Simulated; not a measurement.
Reactions of CH8GeO3Si (`CO[SiH](O)[GeH2][OH]`).

Gas-phase electronic energies from the program, PBE0-D4/def2-TZVP geometries. CBS: MP2 limit from def2 TZ/QZ plus the TZ coupled-cluster correction, frozen cores. This one scheme is used for every species. Functionals use def2-TZVPP. For Ga, Ge outer-core shells are correlated without core-valence functions, which leaves a few kJ/mol of doubt a bond. Scalar relativity is left out up to krypton. Each species was taken in one conformer, which may not be the lowest.

```
                                                                                   reaction  CCSD(T)/CBS(def2) (kJ/mol)
                      `CO[SiH](O)[GeH2][OH]` + silanol → `CO[SiH](O)O[SiH3]` + `[OH][GeH3]`                        -128
`CO[SiH](O)[GeH2][OH]` + `[OH][GeH2][CH2]Cl` → `CO[SiH](O)Cl` + `[OH][GeH2][CH2][GeH2][OH]`                        -195
                   `CO[SiH](O)[GeH2][OH]` + silanol → `[OH][GeH2][OH]` + `CO[SiH](O)[SiH3]`                           ?
    `CO[SiH](O)[GeH2][OH]` + `[F][GeH2][GaH2]` → `[OH][GeH2][GeH2][F]` + `CO[SiH](O)[GaH2]`                           ?
                               `CO[SiH](O)[GeH2][OH]` + H–F → `[OH][GeH2][SiH](O)F` + CH₃OH                           ?
       `CO[SiH](O)[GeH2][OH]` + `[SH][GeH2][Cl]` → `C[S][GeH2][Cl]` + `[OH][GeH2][SiH](O)O`                         -46
                  `CO[SiH](O)[GeH2][OH]` + `CC(=N)F` → `CO[SiH](O)F` + `C[C](=N)[GeH2][OH]`                        -178
                                `CO[SiH](O)[GeH2][OH]` + H₂O → `CO[SiH](O)O` + `[OH][GeH3]`                        -106
                               `CO[SiH](O)[GeH2][OH]` + HCl → `CO[SiH](O)Cl` + `[OH][GeH3]`                        -103
                                `CO[SiH](O)[GeH2][OH]` + H₂S → `CO[SiH](O)S` + `[OH][GeH3]`                         -55
```

**Question.** Fill in the missing values. (An estimate is asked.)

**Answer.** The program gave: `CO[SiH](O)[GeH2][OH]` + silanol → `[OH][GeH2][OH]` + `CO[SiH](O)[SiH3]`: +63.8 kJ/mol; `CO[SiH](O)[GeH2][OH]` + `[F][GeH2][GaH2]` → `[OH][GeH2][GeH2][F]` + `CO[SiH](O)[GaH2]`: +21.7 kJ/mol; `CO[SiH](O)[GeH2][OH]` + H–F → `[OH][GeH2][SiH](O)F` + CH₃OH: -26.8 kJ/mol.

Largest T1 diagnostic: 0.013, for `CO[SiH](O)[GaH2]`.

Wall-clock times of runs on species here (2 to 14 atoms): PBE0-D4/def2-TZVPP single point (26 runs), 0.15 to 14 s each on 2 to 4 threads, plus one NVIDIA H100 GPU for 4 of the runs; CCSD(T)/def2-TZVPP single point (26 runs), 0.25 s to 6.6 min each on 2 to 4 threads, plus one NVIDIA H100 GPU for 7 of the runs; PBE0-D4/def2-TZVP relaxation (26 runs), 0.6 s to 2.2 min each on 2 to 4 threads, plus one NVIDIA H100 GPU for 6 of the runs; PBE0-D4/def2-TZVP vibrational analysis (18 runs), 0.8 s to 4.1 min each on 2 to 4 threads, plus one NVIDIA H100 GPU for one of the runs. They ran on various AMD EPYC, Arm Neoverse and Intel Xeon processors (where recorded). Some hosts and some GPUs were shared with other jobs. The program was a development build.
